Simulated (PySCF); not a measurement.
The aim was a calculation of Cu, charge +1, singlet with HF/cc-pVDZ (PySCF).

PySCF was given this input:
```python
from pyscf import gto, scf

mol = gto.M(
    atom='''
Cu    0.000000    0.000000    0.000000
''',
    basis='cc-pvdz',
    spin=0,
    verbose=4,
)

mf = scf.RHF(mol)
mf.kernel()
```

The log (banner, timings and long lists left out):

```
Traceback (most recent call last):
  File "input.py", line 3, in <module>
  File "site-packages/pyscf/gto/mole.py", line 119, in M
  File "site-packages/pyscf/gto/mole.py", line 2604, in build
  File "site-packages/pyscf/gto/mole.py", line 2392, in nelec
RuntimeError: Electron number 29 and spin 0 are not consistent
Note mol.spin = 2S = Nalpha - Nbeta, not 2S+1
```

Q: Diagnose this run.

A: The charge was left out. The program stops before any SCF cycle: `RuntimeError: Electron number 29 and spin 0 are not consistent`. Mend: charge=1.
```diff
     basis='cc-pvdz',
+    charge=1,
     spin=0,
```
The mended run converges to -1638.72590 Eh.
